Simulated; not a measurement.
A set of 12 reactions (ligand exchange), with CCSD(T)/CBS values in kJ/mol:

```json
{"reaction": "`N=C[S][SnH3]` + H–F → `[F][SnH3]` + `N=CS`", "ΔE": "8.6"}
{"reaction": "`[SiH3][O][Al]([Cl])[Cl]` + `O[Si]Br` → `[SiH3]O[Si]Br` + `[OH][Al]([Cl])[Cl]`", "ΔE": "8.8"}
{"reaction": "`C#CBBC` + `OCO` → `CBOCO` + `BC#C`", "ΔE": "-149.5"}
{"reaction": "`[SiH3][S][GeH3]` + `C=C(O)F` → `C=C(F)O[SiH3]` + `[SH][GeH3]`", "ΔE": "-21.1"}
{"reaction": "`C[O][AlH][SeH]` + HBr → `C[O][AlH][Br]` + H₂Se", "ΔE": "-46.2"}
{"reaction": "`BC(F)[SiH2]F` + `BNC` → `BN(B)C` + `FC[SiH2]F`", "ΔE": "-80.3"}
{"reaction": "`F[SiH]([SiH3])[SiH2]Cl` + `N[SiH](O)O` → `O[SiH](O)N[SiH2]Cl` + `F[SiH2][SiH3]`", "ΔE": "-77.6"}
{"reaction": "`CC[Se][SiH2]C` + `S[SiH](Cl)Cl` → `C[SiH2]S[SiH](Cl)Cl` + `CC[SeH]`", "ΔE": "-8.0"}
{"reaction": "`N[SiH]([SiH3])[SnH3]` + `CC(=O)O` → `CC(=O)[O][SnH3]` + `N[SiH2][SiH3]`", "ΔE": "-20.0"}
{"reaction": "`COBF` + `C=N` → `C=NBF` + CH₃OH", "ΔE": "68.0"}
{"reaction": "`[CH3][Al]([Cl])[Br]` + H₂S → `[CH3][Al]([SH])[Cl]` + HBr", "ΔE": "48.4"}
{"reaction": "`F[C@H]1C[C@@H]1[GeH3]` + `[SiH3]S` → `[SiH3][S][GeH3]` + `FC1CC1`", "ΔE": "-60.9"}
```

Computed with an electronic-structure code on PBE0-D4/def2-TZVP structures; ΔE is electronic, products minus reactants. CBS: MP2 limit from def2 TZ/QZ plus the TZ coupled-cluster correction, frozen cores. This one scheme is used for every species. DFT in def2-TZVPP. B3LYP here is the variant with VWN-RPA as its local correlation; programs differ in this. def2 core potentials past Kr. For Br, Ge, Se, Sn outer-core shells are correlated without core-valence functions, which leaves a few kJ/mol of doubt a bond. Scalar relativity is left out up to krypton. One conformer a species, not always the lowest. Close contacts that the SMILES don't draw, and that count in the energies: Sn···O 2.65 Å in `CC(=O)[O][SnH3]`.

Q: Give the mean, mean absolute and largest difference (level minus CCSD(T)/CBS, kJ/mol) for: PBE-D4, B3LYP-D4, ωB97X-V, ωB97M-V, B2PLYP, r2SCAN, PBE0, B3LYP, HF/def2-TZVPP, CCSD(T)/def2-TZVPP, HF/def2-QZVPP, SCS-MP2/def2-QZVPP, HF/CBS(def2), CCSD/CBS(def2). (Best estimate.)

A: the program gave:
| level | mean | mean absolute | largest |
| --- | --- | --- | --- |
| PBE-D4 | 4.0 | 9.7 | 19.8 |
| B3LYP-D4 | -2.1 | 4.1 | -10.7 |
| ωB97X-V | -1.9 | 3.5 | -17.7 |
| ωB97M-V | -2.1 | 3.4 | -12.5 |
| B2PLYP | -2.7 | 3.5 | -13.5 |
| r2SCAN | -0.1 | 5.0 | 11.7 |
| PBE0 | 3.1 | 7.4 | 15.5 |
| B3LYP | -2.2 | 5.6 | -20.7 |
| HF/def2-TZVPP | -6.7 | 11.6 | -27.3 |
| CCSD(T)/def2-TZVPP | -0.7 | 1.8 | -4.2 |
| HF/def2-QZVPP | -7.4 | 12.5 | -30.2 |
| SCS-MP2/def2-QZVPP | -3.2 | 3.8 | -8.7 |
| HF/CBS(def2) | -7.5 | 12.6 | -30.6 |
| CCSD/CBS(def2) | -0.4 | 1.5 | -4.2 |

The largest T1 diagnostic in the set is 0.016, for `CC(=O)[O][SnH3]` (customary mark 0.02).

CCSD(T)/CBS is a level of theory with its own doubt, and the functionals carry their triple-zeta basis error, so these figures describe this set and don't rank the functionals.

Wall times of runs on species here (2 to 15 atoms): PBE-D4/def2-TZVPP single point (46 runs), 0.2 to 12 s each on 2 to 4 threads, plus one NVIDIA H100 GPU for 3 of the runs; B3LYP-D4/def2-TZVPP single point (46 runs), 0.25 to 13 s each on 2 to 4 threads, plus one NVIDIA H100 GPU for 3 of the runs; B97M-V/def2-TZVPP single point (36 runs), 0.45 to 22 s each on 2 to 4 threads; CCSD(T)/def2-QZVPP single point (11 runs), 0.75 to 87 s each on 2 threads, plus one NVIDIA H100 GPU for 5 of the runs; PBE0-D4/def2-TZVP relaxation (46 runs), 0.6 s to 2 min each on 2 to 4 threads, plus one NVIDIA H100 GPU for 4 of the runs; PBE0-D4/def2-TZVP vibrational analysis (34 runs), 1.2 s to 7.4 min each on 2 to 4 threads, plus one NVIDIA H100 GPU for one of the runs. They ran on various AMD EPYC, Arm Neoverse and Intel Xeon processors (where recorded). Some hosts and some GPUs were shared, and the program was a development build.
